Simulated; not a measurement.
Relaxation of SiHCl (intended: SMILES [SiH]Cl; every atom displaced at random, sigma 0.20 A). Method: frozen-core CCSD(T)/def2-TZVP, restricted as run.

Input:
```yaml
crystal:
  periodic: [false, false, false]
  atoms:
    - { symbol: Si, position_ang: [0.364, -0.1578, 0.7985] }
    - { symbol: H, position_ang: [1.0092, -0.1714, -0.3435] }
    - { symbol: Cl, position_ang: [-1.3732, 0.3291, -0.455] }
basis:
  gaussian: { orbitals: def2-TZVP }
correlation:
  method: ccsd_t
scf:
  omitted_lower_state_checks: [cluster_reference, increment]
magnetization:
  spin_polarized: false
relax:
  f_tol: 0.004
  max_steps: 150
  escape_saddle: false
```

Output:

```
[...]
cycle   3  -8.64300951 eV  change   -4.6e-2 eV  update   1.3e-2  0.10 s
cycle   4  -8.63626997 eV  change    6.7e-3 eV  update   4.4e-3  0.11 s
cycle   5  -8.63615350 eV  change    1.2e-4 eV  update   1.4e-3  0.10 s
cycle   6  -8.63637346 eV  change   -2.2e-4 eV  update   5.1e-4  0.11 s
cycle   7  -8.63633696 eV  change    3.6e-5 eV  update   1.7e-4  0.12 s
cycle   8  -8.63637979 eV  change   -4.3e-5 eV  update   5.9e-5  0.10 s
cycle   9  -8.63637428 eV  change    5.5e-6 eV  update   1.9e-5  0.09 s
cycle  10  -8.63636531 eV  change    9.0e-6 eV  update   6.2e-6  0.11 s
cycle  11  -8.63636751 eV  change   -2.2e-6 eV  update   2.2e-6  0.11 s
perturbative tasks: 0 of 480
perturbative tasks: 32 of 480
perturbative tasks: 64 of 480
perturbative tasks: 96 of 480
perturbative tasks: 128 of 480
perturbative tasks: 160 of 480
perturbative tasks: 192 of 480
perturbative tasks: 224 of 480
perturbative tasks: 256 of 480
perturbative tasks: 288 of 480
perturbative tasks: 320 of 480
perturbative tasks: 352 of 480
perturbative tasks: 384 of 480
perturbative tasks: 416 of 480
perturbative tasks: 448 of 480
perturbative correction -0.36374308 eV, -0.0133673116 hartree
the calculation of the forces begins
relax step   4: F+E_penalty+E_count = -20391.11338445 eV  Δ(F+E_penalty+E_count) = -1.469e-2 eV  max|allowed force component| = 7.348e-2 eV/Å  Δτ_max = 0.0472 Å  (35 SCF iters, accepted)
these checks for a lower state are left out or cut short: starts, cluster_reference, orbital_swaps, neighbouring_geometries, increment
integrals: 0.06 GiB planned
536 factors; integrals over basis functions are off by at most 2.8e-4 eV
mean field: 0.12 GiB planned
mean field -20382.11294278 eV, -749.0288351547 hartree, gradient 2.2e-6 eV, S^2 0.000000; 0 other end points of the search recorded, 0 dependent functions left out; unrestricted orbitals would lower it
10 core orbitals not correlated
reference -20382.11294278 eV, -749.0288351547 hartree; 6, 6 occupied and 64, 64 virtual orbitals, 536 factors
densities: 0.20 GiB planned
second order -7.67369939 eV of doubles, -0.00000000 eV of singles
coupled cluster: 0.16 GiB planned
cycle   1  -8.32274030 eV  change   -6.5e-1 eV  update   7.4e-2  0.11 s
cycle   2  -8.59766654 eV  change   -2.7e-1 eV  update   2.7e-2  0.09 s
cycle   3  -8.64349410 eV  change   -4.6e-2 eV  update   1.3e-2  0.10 s
cycle   4  -8.63675480 eV  change    6.7e-3 eV  update   4.4e-3  0.10 s
cycle   5  -8.63663211 eV  change    1.2e-4 eV  update   1.4e-3  0.11 s
cycle   6  -8.63684950 eV  change   -2.2e-4 eV  update   5.1e-4  0.11 s
cycle   7  -8.63681161 eV  change    3.8e-5 eV  update   1.7e-4  0.10 s
cycle   8  -8.63685396 eV  change   -4.2e-5 eV  update   5.9e-5  0.10 s
cycle   9  -8.63684880 eV  change    5.2e-6 eV  update   1.9e-5  0.10 s
cycle  10  -8.63683975 eV  change    9.1e-6 eV  update   6.2e-6  0.10 s
cycle  11  -8.63684197 eV  change   -2.2e-6 eV  update   2.2e-6  0.11 s
perturbative tasks: 0 of 480
perturbative tasks: 32 of 480
perturbative tasks: 64 of 480
perturbative tasks: 96 of 480
perturbative tasks: 128 of 480
perturbative tasks: 160 of 480
perturbative tasks: 192 of 480
perturbative tasks: 224 of 480
perturbative tasks: 256 of 480
perturbative tasks: 288 of 480
perturbative tasks: 320 of 480
perturbative tasks: 352 of 480
perturbative tasks: 384 of 480
perturbative tasks: 416 of 480
perturbative tasks: 448 of 480
perturbative correction -0.36384836 eV, -0.0133711805 hartree
the calculation of the forces begins
relax step   5: F+E_penalty+E_count = -20391.11363311 eV  Δ(F+E_penalty+E_count) = -2.487e-4 eV  max|allowed force component| = 6.993e-3 eV/Å  Δτ_max = 0.0050 Å  (29 SCF iters, accepted)
these checks for a lower state are left out or cut short: starts, cluster_reference, orbital_swaps, neighbouring_geometries, increment
integrals: 0.06 GiB planned
536 factors; integrals over basis functions are off by at most 2.8e-4 eV
mean field: 0.12 GiB planned
mean field -20382.11283999 eV, -749.0288313775 hartree, gradient 1.7e-6 eV, S^2 0.000000; 0 other end points of the search recorded, 0 dependent functions left out; unrestricted orbitals would lower it
10 core orbitals not correlated
reference -20382.11283999 eV, -749.0288313775 hartree; 6, 6 occupied and 64, 64 virtual orbitals, 536 factors
densities: 0.20 GiB planned
second order -7.67378023 eV of doubles, -0.00000000 eV of singles
coupled cluster: 0.16 GiB planned
cycle   1  -8.32281358 eV  change   -6.5e-1 eV  update   7.4e-2  0.10 s
cycle   2  -8.59775981 eV  change   -2.7e-1 eV  update   2.7e-2  0.10 s
cycle   3  -8.64358166 eV  change   -4.6e-2 eV  update   1.3e-2  0.09 s
cycle   4  -8.63684451 eV  change    6.7e-3 eV  update   4.4e-3  0.08 s
cycle   5  -8.63672124 eV  change    1.2e-4 eV  update   1.4e-3  0.11 s
cycle   6  -8.63693847 eV  change   -2.2e-4 eV  update   5.1e-4  0.10 s
cycle   7  -8.63690086 eV  change    3.8e-5 eV  update   1.7e-4  0.09 s
cycle   8  -8.63694315 eV  change   -4.2e-5 eV  update   5.9e-5  0.10 s
cycle   9  -8.63693793 eV  change    5.2e-6 eV  update   1.9e-5  0.09 s
cycle  10  -8.63692890 eV  change    9.0e-6 eV  update   6.2e-6  0.08 s
cycle  11  -8.63693119 eV  change   -2.3e-6 eV  update   2.2e-6  0.10 s
perturbative tasks: 0 of 480
perturbative tasks: 32 of 480
perturbative tasks: 64 of 480
perturbative tasks: 96 of 480
perturbative tasks: 128 of 480
perturbative tasks: 160 of 480
perturbative tasks: 192 of 480
perturbative tasks: 224 of 480
perturbative tasks: 256 of 480
perturbative tasks: 288 of 480
perturbative tasks: 320 of 480
perturbative tasks: 352 of 480
perturbative tasks: 384 of 480
perturbative tasks: 416 of 480
perturbative tasks: 448 of 480
perturbative correction -0.36386445 eV, -0.0133717719 hartree
the calculation of the forces begins
relax step   6: F+E_penalty+E_count = -20391.11363564 eV  Δ(F+E_penalty+E_count) = -2.532e-6 eV  max|allowed force component| = 2.660e-4 eV/Å  Δτ_max = 0.0003 Å  (26 SCF iters, accepted)
these checks for a lower state are left out or cut short: cluster_reference, increment
integrals: 0.06 GiB planned
536 factors; integrals over basis functions are off by at most 2.8e-4 eV
mean field: 0.12 GiB planned
mean field evaluation 64: about -20382.1128 eV, gradient 1.7e-6 eV
mean field -20382.11283999 eV, -749.0288313775 hartree, gradient 1.7e-6 eV, S^2 0.000000; 1 other end points of the search recorded, 0 dependent functions left out; unrestricted orbitals would lower it
10 core orbitals not correlated
reference -20382.11283999 eV, -749.0288313775 hartree; 6, 6 occupied and 64, 64 virtual orbitals, 536 factors
densities: 0.20 GiB planned
second order -7.67378023 eV of doubles, -0.00000000 eV of singles
coupled cluster: 0.16 GiB planned
cycle   1  -8.32281358 eV  change   -6.5e-1 eV  update   7.4e-2  0.13 s
cycle   2  -8.59775981 eV  change   -2.7e-1 eV  update   2.7e-2  0.12 s
cycle   3  -8.64358166 eV  change   -4.6e-2 eV  update   1.3e-2  0.08 s
cycle   4  -8.63684451 eV  change    6.7e-3 eV  update   4.4e-3  0.11 s
cycle   5  -8.63672124 eV  change    1.2e-4 eV  update   1.4e-3  0.10 s
cycle   6  -8.63693848 eV  change   -2.2e-4 eV  update   5.1e-4  0.11 s
cycle   7  -8.63690083 eV  change    3.8e-5 eV  update   1.7e-4  0.09 s
cycle   8  -8.63694316 eV  change   -4.2e-5 eV  update   5.9e-5  0.10 s
cycle   9  -8.63693792 eV  change    5.2e-6 eV  update   1.9e-5  0.10 s
cycle  10  -8.63692890 eV  change    9.0e-6 eV  update   6.2e-6  0.10 s
cycle  11  -8.63693124 eV  change   -2.3e-6 eV  update   2.2e-6  0.10 s
perturbative tasks: 0 of 480
perturbative tasks: 32 of 480
perturbative tasks: 64 of 480
perturbative tasks: 96 of 480
perturbative tasks: 128 of 480
perturbative tasks: 160 of 480
perturbative tasks: 192 of 480
perturbative tasks: 224 of 480
perturbative tasks: 256 of 480
perturbative tasks: 288 of 480
perturbative tasks: 320 of 480
perturbative tasks: 352 of 480
perturbative tasks: 384 of 480
perturbative tasks: 416 of 480
perturbative tasks: 448 of 480
perturbative correction -0.36386446 eV, -0.0133717723 hartree
the calculation of the forces begins
Total energy: -20391.11363570 eV, -749.3596045186 hartree
Atom 0 at     0.226886    -0.127421     0.776955 Å, force    -0.000026    -0.000022     0.000266 eV/Å
Atom 1 at     1.206544    -0.207847    -0.382433 Å, force     0.000225    -0.000028    -0.000178 eV/Å
Atom 2 at    -1.433429     0.335168    -0.394521 Å, force    -0.000199     0.000050    -0.000088 eV/Å
Dipole moment:     0.200071    -0.048664     0.073125 e Å
Checks for a lower state left out: cluster_reference, increment
```

Vibrations at the relaxed geometry, end of the output:

```
cycle  11  -8.63692004 eV  change   -1.9e-6 eV  update   2.2e-6  0.11 s
perturbative tasks: 0 of 480
perturbative tasks: 32 of 480
perturbative tasks: 64 of 480
perturbative tasks: 96 of 480
perturbative tasks: 128 of 480
perturbative tasks: 160 of 480
perturbative tasks: 192 of 480
perturbative tasks: 224 of 480
perturbative tasks: 256 of 480
perturbative tasks: 288 of 480
perturbative tasks: 320 of 480
perturbative tasks: 352 of 480
perturbative tasks: 384 of 480
perturbative tasks: 416 of 480
perturbative tasks: 448 of 480
perturbative correction -0.36383160 eV, -0.0133705649 hartree
the calculation of the forces begins
Total energy: -20391.11363486 eV, -749.3596044877 hartree
Atom 0 at     0.226886    -0.127421     0.776955 Å, force    -0.000018    -0.000023     0.000261 eV/Å
Atom 1 at     1.206544    -0.207847    -0.382433 Å, force     0.000218    -0.000027    -0.000171 eV/Å
Atom 2 at    -1.433429     0.335168    -0.394521 Å, force    -0.000200     0.000050    -0.000090 eV/Å
Dipole moment:     0.200071    -0.048664     0.073125 e Å
Vibrations: 526.35 827.22 2061.54 cm⁻¹, zero-point energy 0.211710 eV
Checks for a lower state left out: cluster_reference, increment
```

Outcome: the intended bonds are there; minimum. The log notes that the restricted HF determinant, a minimum among restricted ones, is lowered by spin polarisation, as is common in HF with low-lying triplets, stretched bonds or diradicals. Bonds are judged by distance (1.2 times the sum of covalent radii, 1.32 for bridging hydrogen, 1.5 where pieces are held stiffly; atoms across a flat four-ring of two O, N, S or halogen bridges, and doubly bridged s-block atoms, are not joined).
